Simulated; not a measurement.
Reactions of C7H16, SMILES `CC(C)C(C)(C)C`.

Calculated with an electronic-structure code (gas phase, PBE0-D4/def2-TZVP geometries, no zero-point term in ΔE). CCSD(T)/CBS adds triple-zeta CCSD(T) − MP2 to the extrapolated MP2 energy (def2 sets, frozen cores). This one scheme is used for every species. Functionals use def2-TZVPP. No spin–orbit coupling; open shells (•) take unrestricted orbitals. Elements past krypton have def2 core potentials. For Se, Zr outer-core shells are correlated without core-valence functions, which leaves a few kJ/mol of doubt a bond. Scalar relativity is left out up to krypton. One conformer a species, not always the lowest.

```json
{"reaction": "`CC(C)C(C)(C)C` + `OB(O)F` → `CC(C)OB(O)F` + `CC(C)C`", "CCSD(T)/CBS(def2) (kJ/mol)": "30"}
{"reaction": "`CC(C)C(C)(C)C` → `C[C](C)C`• + `C[CH]C`•", "CCSD(T)/CBS(def2) (kJ/mol)": "372"}
{"reaction": "`CC(C)C(C)(C)C` + `[OH][Zr]([OH])([OH])[Cl]` → `CC(C)[O][Zr]([OH])([OH])[Cl]` + `CC(C)C`", "CCSD(T)/CBS(def2) (kJ/mol)": "?"}
{"reaction": "`CC(C)C(C)(C)C` → `CCC` + `C=C(C)C`", "CCSD(T)/CBS(def2) (kJ/mol)": "93"}
{"reaction": "`CC(C)C(C)(C)C` + CH₃SH → `CSC(C)(C)C` + `CCC`", "CCSD(T)/CBS(def2) (kJ/mol)": "-6"}
{"reaction": "`CC(C)C(C)(C)C` + `O[SiH2][SeH]` → `C[Se][SiH2]O` + `CC(C)C(C)C`", "CCSD(T)/CBS(def2) (kJ/mol)": "14"}
{"reaction": "`CC(C)C(C)(C)C` → `CCCCC(C)C`", "CCSD(T)/CBS(def2) (kJ/mol)": "5"}
{"reaction": "`CC(C)C(C)(C)C` + `CC=O` → `CC(=O)C(C)(C)C(C)C` + CH₄", "CCSD(T)/CBS(def2) (kJ/mol)": "?"}
{"reaction": "`CC(C)C(C)(C)C` + H₂ → `CC(C)C(C)C` + CH₄", "CCSD(T)/CBS(def2) (kJ/mol)": "-63"}
{"reaction": "`CC(C)C(C)(C)C` + `BN[SiH2]F` → `BN(C)[SiH2]F` + `CC(C)C(C)C`", "CCSD(T)/CBS(def2) (kJ/mol)": "?"}
```

(1) Fill in the missing values. (Best estimate.)

Largest T1 diagnostic: 0.016, for `[OH][Zr]([OH])([OH])[Cl]`.

Answers

(1) The calculation gave: `CC(C)C(C)(C)C` + `[OH][Zr]([OH])([OH])[Cl]` → `CC(C)[O][Zr]([OH])([OH])[Cl]` + `CC(C)C`: +16.4 kJ/mol; `CC(C)C(C)(C)C` + `CC=O` → `CC(=O)C(C)(C)C(C)C` + CH₄: -34.3 kJ/mol; `CC(C)C(C)(C)C` + `BN[SiH2]F` → `BN(C)[SiH2]F` + `CC(C)C(C)C`: +39.1 kJ/mol.

Wall times of runs on species here (2 to 25 atoms): PBE0-D4/def2-TZVPP single point (22 runs), 0.05 to 8 s each on 2 to 4 threads, plus one NVIDIA H100 GPU for 7 of the runs; PBE0-D4/def2-TZVP relaxation (22 runs), 0.15 s to 3 min each on 2 to 4 threads, plus one NVIDIA H100 GPU for 7 of the runs; CCSD(T)/def2-TZVPP single point (22 runs), 0.1 s to 11 min each on 2 to 4 threads, plus one NVIDIA H100 GPU for 7 of the runs; PBE0-D4/def2-TZVP vibrational analysis (13 runs), 0.15 s to 2.9 min each on 2 to 4 threads. They ran on various AMD EPYC, Arm Neoverse and Intel Xeon processors (where recorded). Some hosts and some GPUs were shared, and the program was a development build.
